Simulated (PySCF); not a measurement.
**Hf(IV) with different ligands**

Computed with PySCF 2.14.0, PBE0, def2-SVP on the ligands, density fitting, scalar-relativistic core potentials, no spin-orbit coupling, vacuum. The metal has def2-SVP with ECP60. Each complex is relaxed within the symmetry of a template of the same shape. Distances are means of the shortest metal–ligand contacts, charges and spins Mulliken's; removal energies are rigid, with the ligand's formal charge and no counterpoise, so too large; for an anion taken off a cation in vacuum most of it is the attraction of opposite charges, and multiply charged cations can part far more cheaply with an electron moved from ligand to metal. Ligands: NC cyanide bound by N, NCS thiocyanate bound by N.

| complex | point group | M–first ligand (Å) | charge on M (e) | HOMO–LUMO gap (eV) | removal of one first-named ligand (eV) | strongest infrared band, degenerate modes summed (cm⁻¹) | unstable modes (below −25 cm⁻¹) |
| --- | --- | --- | --- | --- | --- | --- | --- |
| [Hf(NC)2]2+ | C2v | 1.918 | 1.92 | 3.42 | 22.76 | 1859 | 0 |
| [HfH2]2+ | C2v | 1.769 | 1.93 | 5.16 | 25.91 | 1955 | 0 |

Order these by the energy to remove one first-named ligand, lowest first.
A. [HfCl2]2+
B. [Hf(CN)2]2+
C. [HfBr2]2+
D. [Hf(NCS)2]2+
E. [Hf(OH)2]2+

D (21.59), B (22.42), C (22.57), A (23.91), E (27.92).

What else do they give?


```
     complex  point group  M–first ligand (Å)  charge on M (e)  HOMO–LUMO gap (eV)  removal of one first-named ligand (eV)  strongest infrared band, degenerate modes summed (cm⁻¹)  unstable modes (below −25 cm⁻¹)
   [HfBr2]2+          C2v               2.346             1.52                4.26                                   22.57                                                      331                                0
[Hf(NCS)2]2+          C2v               1.895             1.65                3.31                                   21.59                                                     1891                                0
 [Hf(OH)2]2+          C2v               1.811             1.83                6.47                                   27.92                                                     3666                                0
   [HfCl2]2+          C2v               2.202             1.60                5.02                                   23.91                                                      484                                0
 [Hf(CN)2]2+          C2v               2.051             1.99                4.45                                   22.42                                                     2192                                0
```

One start shape was tried for each, so a minimum needn't be the lowest isomer.

Timing: 28 timed runs behind this (inputs of 3 to 7 atoms) took 0.1 to 79 s of wall time each (median 12 s), on 2 threads of various Arm Neoverse and Intel Xeon processors. The hosts were shared, so the times are rough.
